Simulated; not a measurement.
The same group exchange along the group V, Nb, Ta.

Calculated with an electronic-structure code (gas phase, PBE0-D4/def2-TZVP geometries, no zero-point term in ΔE). CCSD(T)/CBS adds triple-zeta CCSD(T) − MP2 to the extrapolated MP2 energy (def2 sets, frozen cores). This one scheme is used for every species. DFT in def2-TZVPP. B3LYP here is the variant with VWN-RPA as its local correlation; programs differ in this. def2 core potentials past Kr. For Nb, Ta, V outer-core shells are correlated without core-valence functions, which leaves a few kJ/mol of doubt a bond. Scalar relativity is left out up to krypton. Each species was taken in one conformer, which may not be the lowest.

| reaction | CCSD(T)/def2-SVP (kJ/mol) | LDA (SPW92) (kJ/mol) | B97M-V (kJ/mol) | B3LYP-D4 (kJ/mol) |
| --- | --- | --- | --- | --- |
| `[O]=[V]([OH])([OH])[OH]` + CH₄ → `[CH3][V](=[O])([OH])[OH]` + H₂O | 166 | 159 | 161 | 154 |
| `[O]=[Nb]([OH])([OH])[OH]` + CH₄ → `[CH3][Nb](=[O])([OH])[OH]` + H₂O | 162 | 149 | 156 | 153 |
| `[O]=[Ta]([OH])([OH])[OH]` + CH₄ → `[CH3][Ta](=[O])([OH])[OH]` + H₂O | 119 | 107 | 118 | 115 |

Task: Give the CCSD(T)/CBS values in the same order. (Estimate.)

Result: The calculation gave: 139, 141, 104 kJ/mol.

Largest T1 diagnostic: 0.032, for `[O]=[V]([OH])([OH])[OH]`, so its coupled-cluster energy is less sure.

Wall times of runs on species here (3 to 10 atoms): PBE0-D4/def2-TZVPP single point (8 runs), 0.2 to 3.5 s each; CCSD(T)/def2-TZVPP single point (8 runs), 0.3 s to 6.1 min each. They ran on 2 to 4 threads of various AMD EPYC and Arm Neoverse processors (where recorded). Some hosts were shared with other jobs. The program was a development build.
